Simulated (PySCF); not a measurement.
Members of one family of related compounds. Theory: TDDFT CAM-B3LYP/def2-SVPD, vertical, gas phase, core orbitals frozen in the response (PySCF). Geometries: PBE0-D3(BJ)/def2-SVP; one conformer of each isolated species. Triplets are in the Tamm–Dancoff approximation. Atoms past krypton carry core potentials; spin–orbit coupling is left out.

**Question.** Rank by computed lowest singlet excitation energy, lowest first.
A. TiBrCl3 (`[Cl][Ti]([Cl])([Cl])[Br]`)
B. TiEtCl3 (`C[CH2][Ti]([Cl])([Cl])[Cl]`)
C. TiFCl3 (`[F][Ti]([Cl])([Cl])[Cl]`)
D. TiMeCl3 (`[CH3][Ti]([Cl])([Cl])[Cl]`)
E. TiICl3 (`[Cl][Ti]([Cl])([Cl])[I]`)
F. Ti(NH2)Cl3 (`[NH2][Ti]([Cl])([Cl])[Cl]`)

**Answer.** B (3.06 eV), E (3.21 eV), D (3.50 eV), F (3.63 eV), A (3.90 eV), C (4.49 eV).

```json
{"SMILES": "C[CH2][Ti]([Cl])([Cl])[Cl]", "S1 (eV)": "3.06", "HOMO (eV)": "-9.80", "LUMO (eV)": "-2.04", "gap (eV)": "7.76", "first f ≥ 0.01 (nm)": "234", "S1 mainly": "H→L (90%)"}
{"SMILES": "[Cl][Ti]([Cl])([Cl])[I]", "S1 (eV)": "3.21", "HOMO (eV)": "-9.60", "LUMO (eV)": "-2.91", "gap (eV)": "6.69", "first f ≥ 0.01 (nm)": "341", "S1 mainly": "H-1/H→L/L+1 (≥83%)"}
{"SMILES": "[CH3][Ti]([Cl])([Cl])[Cl]", "S1 (eV)": "3.50", "HOMO (eV)": "-10.55", "LUMO (eV)": "-2.17", "gap (eV)": "8.38", "first f ≥ 0.01 (nm)": "235", "S1 mainly": "H→L/L+1 (≥90%)"}
{"SMILES": "[NH2][Ti]([Cl])([Cl])[Cl]", "S1 (eV)": "3.63", "HOMO (eV)": "-10.00", "LUMO (eV)": "-2.29", "gap (eV)": "7.71", "first f ≥ 0.01 (nm)": "299", "S1 mainly": "H→L (91%)"}
{"SMILES": "[Cl][Ti]([Cl])([Cl])[Br]", "S1 (eV)": "3.90", "HOMO (eV)": "-10.51", "LUMO (eV)": "-2.94", "gap (eV)": "7.57", "first f ≥ 0.01 (nm)": "290", "S1 mainly": "H-1/H→L/L+1 (≥82%)"}
{"SMILES": "[F][Ti]([Cl])([Cl])[Cl]", "S1 (eV)": "4.49", "HOMO (eV)": "-11.04", "LUMO (eV)": "-2.87", "gap (eV)": "8.17", "first f ≥ 0.01 (nm)": "256", "S1 mainly": "H→L/L+1 (≥78%)"}
```

H and L stand for HOMO and LUMO. A slash joins orbitals within 0.01 eV of each other, whose weights are summed (≥ marks a lower bound).

- `C[CH2][Ti]([Cl])([Cl])[Cl]`: for S1 the Löwdin share of titanium is 29% in HOMO and 80% in LUMO.
- `[Cl][Ti]([Cl])([Cl])[I]`: for S1 the Löwdin share of titanium is 5% in HOMO and 77% in LUMO (ligand-to-metal charge transfer by this measure).
- `[CH3][Ti]([Cl])([Cl])[Cl]`: for S1 the Löwdin share of titanium is 32% in HOMO and 80% in LUMO.
- `[NH2][Ti]([Cl])([Cl])[Cl]`: for S1 the Löwdin share of titanium is at most 6% in HOMO and 78% in LUMO (ligand-to-metal charge transfer by this measure).
- `[Cl][Ti]([Cl])([Cl])[Br]`: for S1 the Löwdin share of titanium is at most 4% in HOMO and 77% in LUMO (ligand-to-metal charge transfer by this measure).
- `[F][Ti]([Cl])([Cl])[Cl]`: for S1 the Löwdin share of titanium is at most 1% in HOMO and 76% in LUMO (ligand-to-metal charge transfer by this measure).

Cost: 6 timed runs behind this (TDDFT CAM-B3LYP/def2-SVPD; inputs of 5 to 11 atoms) took 18 s to 6 min of wall time each (median 61 s), on one thread of AMD EPYC (where recorded). Some hosts were shared with other jobs, which can slow a run.
